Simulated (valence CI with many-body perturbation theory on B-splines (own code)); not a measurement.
**Valence orbitals of Ds LXXIX**

Level of theory: relativistic CI+MBPT: four valence electrons over a frozen Dirac-Fock core [Ar] 3d10, a basis of 11 s, 11 p, 10 d, 8 f, 5 g, 2 h functions for each j, with the one-electron correlation potential Σ1, the two-electron term Σ2, the three-electron term Σ3, Breit, model QED; selected CI, second order for the rest, scaled by the run's own slope (own B-spline code, finite nucleus).

The last digits are not significant, and no measured levels were compared; by estimate large intervals hold to a few tenths of a per cent, small ones and those within an open d or f shell to about a per cent. Among the levels kept, up to 590 cm⁻¹ of a level comes from second order outside the variational space, and about a tenth of that is noise between levels of different J, which matters for small intervals.

These are the spectroscopic orbitals of the CI (the correlating ones are not listed), shaped by the core and the other valence electrons. h is the expectation value of the core's Dirac-Fock operator, without the valence repulsion; Σ1 is computed up to l = 3 at one energy for each symmetry, that of its lowest orbital but kept below the first core excitation, so for empty shells it is not the orbital's own correlation shift; Breit and QED include the response of the core, and the two lowest orbitals of each symmetry also the frequency dependence of Breit exchange, which makes a step in that column.

```
Orbital  h (hartree)  Σ1 (cm⁻¹)  Breit (cm⁻¹)  QED (cm⁻¹)  ⟨r⟩ (bohr)
  4s1/2       -285.6     -19631         85125       61005      0.2171
  5s1/2      -171.39      -7101         37822       28284      0.3634
  6s1/2      -114.16      -3458         19682       15207      0.5484
  7s1/2      -81.445      -1975         11700        9124      0.7710
  8s1/2      -61.006      -1241          7523        5900       1.032
  9s1/2      -47.393       -833          5123        4032       1.330
  4p1/2      -278.18     -22130        132681       14267      0.2112
  5p1/2      -167.74      -8058         59756        6619      0.3602
  6p1/2      -112.13      -3973         30961        3596      0.5470
  7p1/2      -80.208      -2283         18531        2169      0.7717
  8p1/2      -60.198      -1441         11969        1407       1.034
  9p1/2      -46.836       -970          8177         964       1.335
  4p3/2       -245.5     -15059         56194       14266      0.2417
  5p3/2      -152.15      -6213         26513        6891      0.3990
  6p3/2       -103.5      -3234         17276        3846      0.5942
  7p3/2      -74.933      -1916         10557        2362      0.8273
  8p3/2      -56.744      -1233          6921        1554       1.098
  9p3/2      -44.453       -842          4783        1076       1.407
  4d3/2      -235.14     -18950         53005       -1064      0.2280
  5d3/2      -147.11      -7527         25358        -372      0.3888
  6d3/2      -100.68      -3875         14102        -169      0.5873
  7d3/2        -73.2      -2284          8648       -90.4      0.8237
  8d3/2      -55.603      -1467          5684       -53.9       1.098
  4d5/2      -229.14     -16540         34499        1424      0.2354
  5d5/2      -144.14      -6532         15802         819      0.3979
  6d5/2       -98.99      -3362          8890         497      0.5982
  7d5/2       -72.15      -1985          5397         320      0.8364
  8d5/2      -54.906      -1277          3527         217       1.113
  4f5/2      -218.72     -17542         26001       -1855      0.2078
  5f5/2      -139.42      -5809         10992        -880      0.3745
  6f5/2      -96.413      -2928          5730        -490      0.5781
  7f5/2       -70.58      -1731          3419        -302      0.8195
  4f7/2      -216.76     -15693         13073        -514      0.2112
  5f7/2      -138.36      -5249          5622        -203      0.3785
  6f7/2      -95.785      -2676          3046        -103      0.5827
  7f7/2      -70.181      -1594          1844       -60.4      0.8248
  5g7/2      -135.72                     1637        -274      0.3385
  6g7/2      -94.322                     1289        -181      0.5444
  7g7/2      -69.282                      878        -121      0.7883
  5g9/2      -135.23                      395        48.5      0.3406
  6g9/2      -94.031                      313         8.5      0.5467
  7g9/2      -69.097                      205        -0.7      0.7909
  6h9/2      -93.715                                           0.4886
 6h11/2      -93.529                                           0.4902
```

Among the shells of the start configuration 4s2 4p2, Σ1 is largest in size for 4p1/2, where it is 0.036 % of h.

Lowest root of each symmetry, sizes in configuration state functions:

```
J  Parity  Roots  Reference  Variational  Second order  Change by selected CI (cm⁻¹)  Change by second order (cm⁻¹)
0    even     10         41        19610         71941                        -12602                              0
1    even     14         81        31993        235869                        -10773                            -40
2    even     23        117        31998        300141                        -11209                           -145
3    even     16        100        31994        339835                        -16686                           -170
4    even     11         85        31997        333183                        -17664                           -174
5    even      3         48        31999        219434                        -11784                            -52
6    even      1         24        20007        216054                        -21960                            -36
0     odd      9         44        23776         83417                         -9557                             -2
1     odd     23        117        31998        314569                        -11169                            -89
2     odd     29        149        31998        342020                        -10119                           -188
3     odd     26        143        31998        413906                        -14781                           -268
4     odd     18        114        31997        352591                        -20041                           -222
5     odd      8         76        31999        315068                        -15117                           -190
6     odd      2         41        25908        191141                        -15151                            -24
```

Run time: the run behind this took 2.2 min (wall time) on one thread of Arm Neoverse V2. The host was shared with other jobs.
